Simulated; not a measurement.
The same carbene extrusion along the group O, S, Te.

Calculated with an electronic-structure code (gas phase, PBE0-D4/def2-TZVP geometries, no zero-point term in ΔE). CBS: MP2 limit from def2 TZ/QZ plus the TZ coupled-cluster correction, frozen cores. This one scheme is used for every species. Triplets are unrestricted, without spin–orbit coupling. Elements past krypton have def2 core potentials. For Te outer-core shells are correlated without core-valence functions, which leaves a few kJ/mol of doubt a bond. One conformer a species, not always the lowest.

Order these by ΔE at CCSD(T)/CBS, lowest first. (An estimate is asked.)
A. `OC[SiH2][SiH3]` → `[CH2]` (triplet) + `O[SiH2][SiH3]`
B. `[SiH3][SiH2]C[TeH]` → `[CH2]` (triplet) + `[SiH3][SiH2][TeH]`
C. `[SiH3][SiH2]CS` → `[CH2]` (triplet) + `[SiH3][SiH2]S`

A (+2.91 eV), C (+3.75 eV), B (+3.97 eV).

Largest T1 diagnostic: 0.012, for `O[SiH2][SiH3]`.

Wall times of runs on species here: PBE0-D4/def2-TZVP vibrational analysis (4 runs), 1.9 s to 3.1 min each. They ran on 2 threads of AMD EPYC 7R13 or Arm Neoverse V1. Shared hosts; development build.
